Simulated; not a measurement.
Reactions of CH3F3GeO, SMILES `C[O][Ge]([F])([F])[F]`.

Program: an electronic-structure code. Geometries: PBE0-D4/def2-TZVP. ΔE: electronic, gas phase. CBS: MP2 limit from def2 TZ/QZ plus the TZ coupled-cluster correction, frozen cores. This one scheme is used for every species, atoms too. Functionals use def2-TZVPP. B3LYP here is the variant with VWN-RPA as its local correlation; programs differ in this. Open shells (•) are unrestricted, without spin–orbit coupling. Spin–orbit coupling would lower the free atoms: a little for C, F, O; clearly for Ge. Elements past krypton have def2 core potentials. Bonds to Ge, K, Sn are less sure, by a few kJ/mol each and by 10 to 20 or more in all where they break to atoms, as the def2 sets lack core-valence functions. Scalar relativity is left out up to krypton. Each species was taken in one conformer, which may not be the lowest.

| reaction | CCSD(T)/CBS(def2) (eV) |
| --- | --- |
| `C[O][Ge]([F])([F])[F]` + CH₃OH → `C[O][Ge]([F])([F])[O]C` + H–F | 0.14 |
| `C[O][Ge]([F])([F])[F]` → F₂ + `C[O][Ge][F]` | 7.24 |
| `C[O][Ge]([F])([F])[F]` → C• + 3 F• + Ge• + 3 H• + O• | ? |
| `C[O][Ge]([F])([F])[F]` + `[SH][K]` → `C[S][K]` + `[OH][Ge]([F])([F])[F]` | -0.15 |
| `C[O][Ge]([F])([F])[F]` + `[OH][Sn][SH]` → `C[S][Sn][OH]` + `[OH][Ge]([F])([F])[F]` | -0.42 |
| `C[O][Ge]([F])([F])[F]` + H₂ → `C[O][GeH]([F])[F]` + H–F | ? |
| `C[O][Ge]([F])([F])[F]` + NH₃ → `[NH2][Ge]([F])([F])[F]` + CH₃OH | 0.13 |
| `C[O][Ge]([F])([F])[F]` + `C#CC=C` → `C#[C][Ge]([F])([F])[F]` + `C=COC` | ? |
| `C[O][Ge]([F])([F])[F]` → `[CH2]` (triplet) + `[OH][Ge]([F])([F])[F]` | 3.93 |
| `C[O][Ge]([F])([F])[F]` → `[F][Ge]([F])[F]`• + `C[O]`• | 4.46 |

**Question.** Fill in the missing values. (An estimate is asked.)

**Answer.** Computed: `C[O][Ge]([F])([F])[F]` → C• + 3 F• + Ge• + 3 H• + O•: +36.10 eV; `C[O][Ge]([F])([F])[F]` + H₂ → `C[O][GeH]([F])[F]` + H–F: +0.29 eV; `C[O][Ge]([F])([F])[F]` + `C#CC=C` → `C#[C][Ge]([F])([F])[F]` + `C=COC`: +0.60 eV.

Largest T1 diagnostic: 0.019, for `C[O]`•.

Wall-clock times of runs on species here (2 to 13 atoms): PBE0-D4/def2-TZVPP single point (21 runs), 0.05 to 24 s each on 2 to 4 threads, plus one NVIDIA H100 GPU for one of the runs; PBE0-D4/def2-TZVP vibrational analysis (20 runs), 0.15 s to 3.4 min each on 2 to 4 threads, plus one NVIDIA H100 GPU for one of the runs. They ran on various AMD EPYC, Arm Neoverse and Intel Xeon processors (where recorded). Some hosts and some GPUs were shared, so the times are rough. The program was a development build.
